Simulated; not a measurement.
Geometry optimisation, RHF/def2-SVP.

Input:

```yaml
crystal:
  periodic: [false, false, false]
  atoms:
    - { symbol: B, position_ang: [-0.274131, 0.426619, -0.384574] }
    - { symbol: "N", position_ang: [0.305769, -0.078218, 2.266777] }
    - { symbol: H, position_ang: [-0.535184, -0.366572, 2.742419] }
    - { symbol: H, position_ang: [1.053617, -0.102652, 2.941432] }
    - { symbol: "N", position_ang: [0.996707, 0.155237, -0.951457] }
    - { symbol: H, position_ang: [1.325758, -0.77341, -1.109527] }
    - { symbol: H, position_ang: [1.736012, 0.814858, -0.82999] }
    - { symbol: O, position_ang: [-1.299018, -0.482394, -0.371597] }
    - { symbol: H, position_ang: [-1.060012, -1.357211, -0.627119] }
    - { symbol: O, position_ang: [-0.571477, 1.702654, 0.066159] }
    - { symbol: Al, position_ang: [-1.862428, 2.798972, 0.026265] }
    - { symbol: H, position_ang: [-2.835014, 2.868462, -1.216375] }
    - { symbol: H, position_ang: [-1.973476, 3.808954, 1.235278] }
    - { symbol: H, position_ang: [0.169875, 0.902401, 1.992508] }
basis:
  gaussian: { orbitals: def2-SVP }
hamiltonian:
  xc: hf
relax:
  f_tol: 0.03
  max_steps: 50
output:
  orbitals: {}
```

Command:

```bash
$ dft run input.yaml --threads 4 --pin off --max-ram 5120MiB --backend cpu --events-out ev --progress --plain --runs-dir out
```

**Question.** Where does it end, and by what steps?

**Answer.** The run ended unconverged. The force dipped under the threshold on the way, but the program's further checks kept it going. After 49 steps the energy has fallen by 0.241 eV; H14 moved furthest, 1.67 Å.

```json
{"step": "0", "energy less start (eV)": "0.0000", "largest force component (eV/Å)": "1.001", "accepted": "yes"}
{"step": "2", "energy less start (eV)": "-0.1044", "largest force component (eV/Å)": "0.345", "accepted": "yes"}
{"step": "4", "energy less start (eV)": "-0.1150", "largest force component (eV/Å)": "0.191", "accepted": "yes"}
{"step": "6", "energy less start (eV)": "-0.1183", "largest force component (eV/Å)": "0.068", "accepted": "yes"}
{"step": "8", "energy less start (eV)": "-0.1203", "largest force component (eV/Å)": "0.096", "accepted": "yes"}
{"step": "10", "energy less start (eV)": "-0.1228", "largest force component (eV/Å)": "0.078", "accepted": "yes"}
{"step": "12", "energy less start (eV)": "-0.1241", "largest force component (eV/Å)": "0.125", "accepted": "yes"}
{"step": "14", "energy less start (eV)": "-0.1261", "largest force component (eV/Å)": "0.104", "accepted": "yes"}
{"step": "16", "energy less start (eV)": "-0.1281", "largest force component (eV/Å)": "0.030", "accepted": "yes"}
{"step": "18", "energy less start (eV)": "-0.1309", "largest force component (eV/Å)": "0.278", "accepted": "yes"}
{"step": "20", "energy less start (eV)": "-0.1353", "largest force component (eV/Å)": "0.122", "accepted": "yes"}
{"step": "22", "energy less start (eV)": "-0.1380", "largest force component (eV/Å)": "0.123", "accepted": "yes"}
{"step": "24", "energy less start (eV)": "-0.1395", "largest force component (eV/Å)": "0.162", "accepted": "yes"}
{"step": "26", "energy less start (eV)": "-0.1414", "largest force component (eV/Å)": "0.078", "accepted": "yes"}
{"step": "28", "energy less start (eV)": "-0.1442", "largest force component (eV/Å)": "0.169", "accepted": "yes"}
{"step": "30", "energy less start (eV)": "-0.1455", "largest force component (eV/Å)": "0.078", "accepted": "yes"}
{"step": "32", "energy less start (eV)": "-0.1486", "largest force component (eV/Å)": "0.065", "accepted": "yes"}
{"step": "34", "energy less start (eV)": "-0.1507", "largest force component (eV/Å)": "0.123", "accepted": "yes"}
{"step": "36", "energy less start (eV)": "-0.1522", "largest force component (eV/Å)": "0.041", "accepted": "yes"}
{"step": "38", "energy less start (eV)": "-0.1559", "largest force component (eV/Å)": "0.253", "accepted": "yes"}
{"step": "40", "energy less start (eV)": "-0.1603", "largest force component (eV/Å)": "0.090", "accepted": "yes"}
{"step": "42", "energy less start (eV)": "-0.1644", "largest force component (eV/Å)": "0.941", "accepted": "no"}
{"step": "44", "energy less start (eV)": "-0.1872", "largest force component (eV/Å)": "0.087", "accepted": "yes"}
{"step": "46", "energy less start (eV)": "-0.1896", "largest force component (eV/Å)": "1.170", "accepted": "no"}
{"step": "48", "energy less start (eV)": "-0.2266", "largest force component (eV/Å)": "0.085", "accepted": "yes"}
{"step": "49", "energy less start (eV)": "-0.2411", "largest force component (eV/Å)": "0.387", "accepted": "yes"}
```

```xyz
14
Properties=species:S:1:pos:R:3
B -0.333 0.644 -0.733
N 0.377 -0.573 2.891
H -0.422 0.046 2.775
H 0.266 -1.053 3.776
N 0.900 0.257 -1.312
H 1.369 -0.600 -1.110
H 1.295 0.771 -2.073
O -0.930 -0.076 0.266
H -0.410 -0.750 0.678
O -0.963 1.775 -1.149
Al -2.068 2.922 -0.570
H -3.096 3.543 -1.584
H -1.993 3.392 0.934
H 1.185 0.022 2.991
```

The run took 70 s on 4 threads of Arm Neoverse V1 (shared host), peak memory 0.29 GiB.
